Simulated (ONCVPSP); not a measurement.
# Building the ONCV potential for curium (PBE, scalar-relativistic).

Input for ONCVPSP 4.0.1:

```
# ATOM AND REFERENCE CONFIGURATION
# atsym  z   nc   nv     iexc    psfile
  Cm 96.00   13    4        4      upf
#
#   n    l    f
    1    0    2.00
    2    0    2.00
    2    1    6.00
    3    0    2.00
    3    1    6.00
    3    2   10.00
    4    0    2.00
    4    1    6.00
    4    2   10.00
    4    3   14.00
    5    0    2.00
    5    1    6.00
    5    2   10.00
    5    3    8.00
    6    0    2.00
    6    1    6.00
    7    0    2.00
#
# PSEUDOPOTENTIAL AND OPTIMIZATION
# lmax
    3
#
#   l,   rc,      ep,       ncon, nbas, qcut
    0    2.05    0.00    4    7    6.20
    1    2.40    0.00    5   10    5.10
    2    2.10    0.36    5   10    5.40
    3    1.20    0.00    3    6    8.00
#
# LOCAL POTENTIAL
# lloc, lpopt,  rc(5),   dvloc0
    4    4    0.80    2.00
#
# VANDERBILT-KLEINMAN-BYLANDER PROJECTORs
# l, nproj, debl
    0    3    0.50
    1    3    1.50
    2    2    0.50
    3    2    1.10
#
# MODEL CORE CHARGE
# icmod, fcfact, rcfact
    1    0.45    0.00
#
# LOG DERIVATIVE ANALYSIS
# epsh1, epsh2, depsh
   -3.00    5.00    0.02
#
# OUTPUT GRID
# rlmax, drl
    6.00    0.01
#
# TEST CONFIGURATIONS
# ncnf
    4
# nvcnf
#   n    l    f
    5
    5    3    7.00
    6    0    2.00
    6    1    6.00
    7    0    2.00
    6    2    1.00
#
    5
    5    3    7.00
    6    0    2.00
    6    1    6.00
    7    0    1.00
    6    2    1.00
#
    5
    5    3    7.00
    6    0    2.00
    6    1    6.00
    7    0    0.00
    6    2    1.00
#
    5
    5    3    7.00
    6    0    2.00
    6    1    6.00
    7    0    1.00
    6    2    2.00
#
```

Command:

```bash
oncvpsp.x < Cm.dat > Cm.out
```

Resulting log (shortened: citation, most of the input echo, consistency checks and plot data are left out):

```
ONCVPSP  (Optimized Norm-Conservinng Vanderbilt PSeudopotential)
scalar-relativistic version 4.0.1

#   n    l    f        energy (Ha)
    1    0    2.00    -4.7399736E+03
    2    0    2.00    -9.0091737E+02
    2    1    6.00    -7.3570834E+02
    3    0    2.00    -2.3053009E+02
    3    1    6.00    -1.8517835E+02
    3    2   10.00    -1.4864410E+02
    4    0    2.00    -6.0167356E+01
    4    1    6.00    -4.5394387E+01
    4    2   10.00    -3.1499034E+01
    4    3   14.00    -1.7095185E+01
    5    0    2.00    -1.3570681E+01
    5    1    6.00    -8.9131478E+00
    5    2   10.00    -4.2736995E+00
    5    3    8.00    -1.1262764E-01
    6    0    2.00    -1.9343004E+00
    6    1    6.00    -8.5660617E-01
    7    0    2.00    -1.4354386E-01

Reference configufation results
  iterations    36
  all-electron total energy (Ha)   -3.12257827D+04

Begin loop to  construct optimized pseudo wave functions
and semi-local pseudopoentials for all angular momenta

   Wellstate for l =  0  n =  8
     eigenvalue =   0.3565
     asymptotic potential =   0.8565
     half-point radius =  7.0190

Calculating optimized projector #   1

 for l=   0

    Fraction of norm inside rc  0.932597
    Optimizing pswf for qcut=   6.20 a_B^-1,  ecut=  19.20 Ha
    Residual kinetic energy error=  2.15D-06 Ha

    Energy error per electron        Cutoff
         Ha          eV             Ha
         0.01000     0.27211       10.65
         0.00100     0.02721       13.70
         0.00010     0.00272       15.92
         0.00001     0.00027       17.87

Calculating optimized projector #   2

 for l=   0

    Fraction of norm inside rc  0.048565
    Optimizing pswf for qcut=   6.20 a_B^-1,  ecut=  19.20 Ha
    Residual kinetic energy error=  1.98D-06 Ha

    Energy error per electron        Cutoff
         Ha          eV             Ha
         0.01000     0.27211        8.33
         0.00100     0.02721       12.44
         0.00010     0.00272       15.34
         0.00001     0.00027       17.66

Calculating optimized projector #   3

 for l=   0

    Fraction of norm inside rc  0.054642
    Optimizing pswf for qcut=   6.20 a_B^-1,  ecut=  19.20 Ha
    Residual kinetic energy error=  3.49D-06 Ha

    Energy error per electron        Cutoff
         Ha          eV             Ha
         0.01000     0.27211        8.98
         0.00100     0.02721       13.01
         0.00010     0.00272       15.83
         0.00001     0.00027       18.45

   Wellstate for l =  1  n =  8
     eigenvalue =   0.6434
     asymptotic potential =   1.1434
     half-point radius =  6.4101

   Wellstate for l =  1  n =  9
     eigenvalue =   2.1434
     asymptotic potential =   2.6434
     half-point radius =  5.0313

Calculating optimized projector #   1

 for l=   1

    Fraction of norm inside rc  0.877959
    Optimizing pswf for qcut=   5.10 a_B^-1,  ecut=  12.98 Ha
    Residual kinetic energy error=  4.74D-05 Ha

    Energy error per electron        Cutoff
         Ha          eV             Ha
         0.01000     0.27211        4.11
         0.00100     0.02721        9.16
         0.00010     0.00272       12.01
         0.00001     0.00027       46.12

Calculating optimized projector #   2

 for l=   1

    Fraction of norm inside rc  0.080545
    Optimizing pswf for qcut=   5.10 a_B^-1,  ecut=  12.98 Ha
    Residual kinetic energy error=  5.13D-05 Ha

    Energy error per electron        Cutoff
         Ha          eV             Ha
         0.01000     0.27211        3.82
         0.00100     0.02721        8.77
         0.00010     0.00272       12.14
         0.00001     0.00027       26.04

Calculating optimized projector #   3

 for l=   1

    Fraction of norm inside rc  0.129433
    Optimizing pswf for qcut=   5.10 a_B^-1,  ecut=  12.98 Ha
    Residual kinetic energy error=  3.65D-04 Ha

    Energy error per electron        Cutoff
         Ha          eV             Ha
         0.01000     0.27211        5.66
         0.00100     0.02721       11.51
         0.00010     0.00272       16.21
         0.00001     0.00027       33.30

WARNING wellstate: moderately localized bound state found for n= 6 l=  2
WARNING scattering state with energy  0.05000000
WARNING will be used for the first projector

   Wellstate for l =  2  n =  6
     eigenvalue =   0.0500
     asymptotic potential =   0.5500
     half-point radius =  4.0042

   Wellstate for l =  2  n =  7
     eigenvalue =   0.5500
     asymptotic potential =   1.0500
     half-point radius =  5.5574

Calculating optimized projector #   1

 for l=   2

    Fraction of norm inside rc  0.342562
    Optimizing pswf for qcut=   5.39 a_B^-1,  ecut=  14.55 Ha
    Residual kinetic energy error=  1.60D-05 Ha

    Energy error per electron        Cutoff
         Ha          eV             Ha
         0.01000     0.27211        4.08
         0.00100     0.02721        5.94
         0.00010     0.00272       12.17
         0.00001     0.00027       16.16

Calculating optimized projector #   2

 for l=   2

    Fraction of norm inside rc  0.177102
    Optimizing pswf for qcut=   5.39 a_B^-1,  ecut=  14.55 Ha
    Residual kinetic energy error=  8.45D-05 Ha

    Energy error per electron        Cutoff
         Ha          eV             Ha
         0.01000     0.27211        4.15
         0.00100     0.02721        5.76
         0.00010     0.00272       12.43
         0.00001     0.00027       93.06

   Wellstate for l =  3  n =  6
     eigenvalue =   0.9874
     asymptotic potential =   1.4874
     half-point radius =  3.8222

Calculating optimized projector #   1

 for l=   3

    Fraction of norm inside rc  0.539970
    Optimizing pswf for qcut=   7.99 a_B^-1,  ecut=  31.88 Ha
    Residual kinetic energy error=  8.15D-02 Ha

    Energy error per electron        Cutoff
         Ha          eV             Ha
         0.01000     0.27211       91.92
         0.00100     0.02721      145.15

Calculating optimized projector #   2

 for l=   3

    Fraction of norm inside rc  0.082527
    Optimizing pswf for qcut=   7.99 a_B^-1,  ecut=  31.88 Ha
    Residual kinetic energy error=  2.11D-02 Ha

    Energy error per electron        Cutoff
         Ha          eV             Ha
         0.01000     0.27211       35.12
         0.00100     0.02721       95.89
         0.00010     0.00272      194.88

Construct Vanderbilt / Kleinmman-Bylander projectors

B matrix Hermiticity error, ll=   0
   1   2    1.8405E-04
   1   3   -2.4099E-04
   2   3    1.6407E-05

  Orthonormal projector coefficients  2.1535E+01  5.3610E+00  6.5067E-01

B matrix Hermiticity error, ll=   1
   1   2   -1.3504E-04
   1   3    2.9060E-04
   2   3    7.3575E-05

  Orthonormal projector coefficients  1.8550E+01  2.9644E+00  5.1375E-01

B matrix Hermiticity error, ll=   2
   1   2    3.6185E-05

  Orthonormal projector coefficients  8.3816E+00  1.5163E+00

B matrix Hermiticity error, ll=   3
   1   2    2.0624E-04

  Orthonormal projector coefficients  7.1067E+01 -2.9229E+01

Model core correction analysis
  based on d2Exc/dn_idn_j

d2excae - all-electron derivatives

   -1.445042D-02   -1.478330D-02   -1.093452D-02   -8.160154D-04
   -1.473968D-02   -2.180845D-02   -1.690320D-02   -8.832258D-04
   -1.090955D-02   -1.699610D-02   -1.841781D-02   -8.005072D-04
   -1.031511D-03   -1.113002D-03   -1.392436D-03   -3.117541D-04

d2excps - pseudofunction derivatives with no core correction

   -2.640012D-02   -2.255840D-02   -1.503126D-02   -1.420170D-03
   -2.251446D-02   -2.474239D-02   -1.855471D-02   -1.112844D-03
   -1.500625D-02   -1.864903D-02   -1.848989D-02   -9.734377D-04
   -1.638566D-03   -1.345895D-03   -1.573848D-03   -3.357007D-04

rms 2nd derivative error    4.417564E-03

Polynomial model core charge

d2excps - pseudofunction derivatives with core correction

   -1.606451D-02   -1.605687D-02   -1.216508D-02   -8.889663D-04
   -1.601342D-02   -1.974667D-02   -1.616609D-02   -7.526966D-04
   -1.214031D-02   -1.625894D-02   -1.729601D-02   -8.187772D-04
   -1.104182D-03   -9.823717D-04   -1.410535D-03   -3.033554D-04

rms 2nd derivative error    9.848941E-04

Pseudoatom total energy  -96.835676

Diagnostic tests using Vanderbilt-Kleinman-Bylander pseudopotentials
  1 or more projectors used as specified by nproj input data

   l    rcore       rmatch      e in        delta e   norm test  slope test

   0   2.0547039   2.1170891  -1.9343004   0.0000012   1.0001753   1.0001711
   0   2.0547039   2.1170891  -0.1435439   0.0000021   1.0000356   1.0000295
   0   2.0547039   2.1170891   0.3564561   0.0000167   1.0002760   1.0002760

   1   2.4004725   2.4733561  -0.8566062  -0.0000004   1.0001101   1.0001140
   1   2.4004725   2.4733561   0.6433938   0.0000119   1.0002260   1.0002260
   1   2.4004725   2.4733561   2.1433938   0.0000334   1.0002390   1.0002390

   2   2.1044624   2.1683584   0.0500000   0.0000067   1.0001514   1.0001514
   2   2.1044624   2.1683584   0.5500000   0.0000068   1.0001391   1.0001391

   3   1.2065045   1.2431366  -0.1126276  -0.0004765   1.0001114   0.9990588
   3   1.2065045   1.2431366   0.9873724  -0.0007759   1.0003818   1.0003818

 Testing for bound ghosts
   n   l    E NL Schr. Eq   E Basis Diag.   E Cutoff

       0                      -15.346922     62.63  WARNING - GHOST(-)
   1   0       -1.934299       -1.934283     62.63
   2   0       -0.143542       -0.101785     62.63

       1                       -1.657956    107.33  WARNING - GHOST(-)
   2   1       -0.856607       -0.856602    107.33

       2                       -0.565231    124.82  WARNING - GHOST(-)
   3   2       -0.038053       -0.012343    124.82

   4   3       -0.113104       -0.098632    147.99

 Testing for highly-localized positive-energy ghosts
       l    <radius>/rc     E Basis Diag.   E Cutoff

       0        0.922455       16.399422     62.63  WARNING - GHOST(+)

       3        0.516242       74.213030    147.99  WARNING - GHOST(+)

       3        0.903145      141.530046    147.99  WARNING - GHOST(+)

Test configuration 0

   n   l     f        eae           eps        diff
   1   0  2.0000-4739.97363048
   2   0  2.0000 -900.91736787
   2   1  6.0000 -735.70833727
   3   0  2.0000 -230.53008923
   3   1  6.0000 -185.17835205
   3   2 10.0000 -148.64409822
   4   0  2.0000  -60.16735635
   4   1  6.0000  -45.39438669
   4   2 10.0000  -31.49903390
   4   3 14.0000  -17.09518469
   5   0  2.0000  -13.57068148
   5   1  6.0000   -8.91314780
   5   2 10.0000   -4.27369953
   5   3  8.0000   -0.11262764   -0.11310414   -4.76D-04
   6   0  2.0000   -1.93430044   -1.93429920    1.24D-06
   6   1  6.0000   -0.85660617   -0.85660655   -3.75D-07
   7   0  2.0000   -0.14354386   -0.14354172    2.14D-06

    Total energies and differences
      AE_ref= -3.12257827D+04  AE_tst= -3.12257827D+04  dif=  0.00D+00
      PS_ref= -9.68356761D+01  PS_tst= -9.68356761D+01  dif=  4.26D-14
      PSP excitation error= -4.26D-14

Test configuration 1

   n   l     f        eae           eps        diff
   1   0  2.0000-4740.14456048
   2   0  2.0000 -901.09617575
   2   1  6.0000 -735.88666350
   3   0  2.0000 -230.71916130
   3   1  6.0000 -185.36743884
   3   2 10.0000 -148.83270103
   4   0  2.0000  -60.35510509
   4   1  6.0000  -45.58179679
   4   2 10.0000  -31.68643659
   4   3 14.0000  -17.28367390
   5   0  2.0000  -13.75614870
   5   1  6.0000   -9.09517914
   5   2 10.0000   -4.44826456
   5   3  7.0000   -0.24988151   -0.25162806   -1.75D-03
   6   0  2.0000   -2.05989006   -2.06300609   -3.12D-03
   6   1  6.0000   -0.95364642   -0.95540305   -1.76D-03
   7   0  2.0000   -0.16635620   -0.16674284   -3.87D-04
   6   2  1.0000   -0.07374954   -0.07278968    9.60D-04

    Total energies and differences
      AE_ref= -3.12257827D+04  AE_tst= -3.12256561D+04  dif=  1.27D-01
      PS_ref= -9.68356761D+01  PS_tst= -9.67094561D+01  dif=  1.26D-01
      PSP excitation error=  3.96D-04

Test configuration 2

   n   l     f        eae           eps        diff
   1   0  2.0000-4740.38169311
   2   0  2.0000 -901.33230017
   2   1  6.0000 -736.12279464
   3   0  2.0000 -230.95495246
   3   1  6.0000 -185.60323064
   3   2 10.0000 -149.06846491
   4   0  2.0000  -60.59098764
   4   1  6.0000  -45.81767896
   4   2 10.0000  -31.92229946
   4   3 14.0000  -17.51950372
   5   0  2.0000  -13.99198447
   5   1  6.0000   -9.33104959
   5   2 10.0000   -4.68413929
   5   3  7.0000   -0.48560175   -0.48766889   -2.07D-03
   6   0  2.0000   -2.29636862   -2.29959254   -3.22D-03
   6   1  6.0000   -1.18986085   -1.19146865   -1.61D-03
   7   0  1.0000   -0.36333840   -0.36374741   -4.09D-04
   6   2  1.0000   -0.28776700   -0.28642440    1.34D-03

    Total energies and differences
      AE_ref= -3.12257827D+04  AE_tst= -3.12253936D+04  dif=  3.89D-01
      PS_ref= -9.68356761D+01  PS_tst= -9.64464481D+01  dif=  3.89D-01
      PSP excitation error= -1.51D-04

Test configuration 3

psatom: WARNING lschvkbb convergence error n,l,iter=   4   3   3
ea(ii),et,emin,emax -1.131041E-01 -1.244146E-01 -1.244146E-01 -1.244146E-01
run_config: WARNING for fully non-local PS atom, stg. 1
 WARNING no output for configuration 4

Test configuration 4

psatom: WARNING lschvkbb convergence error n,l,iter=   3   2  36
ea(ii),et,emin,emax -2.131034E-01 -2.344137E-01 -2.344137E-01 -2.344137E-01
run_config: WARNING for fully non-local PS atom, stg. 2
 WARNING no output for configuration 5
```

Note: ghosts flagged at negative energy: s at -417.6 eV, p at -45.1 eV, d at -15.4 eV; GHOST(+) flagged for s at 446.3 eV. A true bound ghost makes a file unfit for plane-wave use.

The run took about 8 s on one core of a shared server CPU.
